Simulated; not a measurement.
Reactions of H₄O₃Si (`O[SiH](O)O`).

Isolated molecules relaxed with PBE0-D4/def2-TZVP; ΔE leaves out vibrations. CCSD(T)/CBS adds triple-zeta CCSD(T) − MP2 to the extrapolated MP2 energy (def2 sets, frozen cores). This one scheme is used for every species. Double bonds are as drawn, so ΔE can hold a change between cis and trans. Functionals use def2-TZVPP. No spin–orbit coupling; open shells (•) take unrestricted orbitals. Each species was taken in one conformer, which may not be the lowest.

```
                                                                        reaction  CCSD/CBS(def2) (kJ/mol)  PBE-D4 (kJ/mol)  MP2/CBS(def2) (kJ/mol)  r2SCAN-D4 (kJ/mol)  CCSD(T)/CBS(def2) (kJ/mol)
                                         `O[SiH](O)O` + H₂S → `O[SiH](O)S` + H₂O                       56               42                      50                  54                          53
`O[SiH](O)O` + `[AlH2][O][SiH2][AlH2]` → `O[Si](O)(O)[O][AlH2]` + `[AlH2][SiH3]`                      -49              -47                     -46                 -52                         -49
            `O[SiH](O)O` + `C[SiH2]N[SiH2]O` → `O[SiH2]N[Si](O)(O)O` + `C[SiH3]`                      -28              -29                     -25                 -32                         -28
                                         `O[SiH](O)O` + CH₄ → `C[SiH](O)O` + H₂O                      118              109                     117                 121                         116
                             `O[SiH](O)O` + `[SiH3]S` → `O[SiH](O)S[SiH3]` + H₂O                       47               32                      37                  44                          43
               `O[SiH](O)O` + `O[SiH2]S[SiH3]` → `O[SiH2]S[SiH](O)O` + `O[SiH3]`                       21               15                      17                  17                          19
                       `O[SiH](O)O` + `O[SiH](O)S` → `O[SiH](O)S[SiH](O)O` + H₂O                       39               20                      27                  32                          33
                                `O[SiH](O)O` + `C#CCO` → `OC[Si](O)(O)O` + `C#C`                       -9               -6                      -7                  -7                         -10
                                 `O[SiH](O)O` + `[CH3]`• → `[O][SiH](O)O`• + CH₄                       70               52                      95                  62                          72
     `O[SiH](O)O` + `[SiH3]/C=C\[SiH2]Cl` → `O[SiH](O)/C=C\[SiH2]Cl` + `O[SiH3]`                       20               19                      18                  19                          19
```

Largest T1 diagnostic: 0.015, for `[O][SiH](O)O`•.

Wall times of runs on species here (3 to 14 atoms): PBE-D4/def2-TZVPP single point (25 runs), 0.2 to 9.5 s each on 2 to 4 threads, plus one NVIDIA H100 GPU for 5 of the runs; r2SCAN-D4/def2-TZVPP single point (25 runs), 0.45 to 25 s each on 2 to 4 threads, plus one NVIDIA H100 GPU for 5 of the runs; CCSD(T)/def2-TZVPP single point (25 runs), 0.3 s to 8.5 min each on 2 to 4 threads, plus one NVIDIA H100 GPU for 5 of the runs; PBE0-D4/def2-TZVP vibrational analysis (17 runs), 0.8 s to 6 min each on 2 to 4 threads. They ran on various AMD EPYC and Arm Neoverse processors (where recorded). Some hosts and some GPUs were shared with other jobs. The program was a development build.
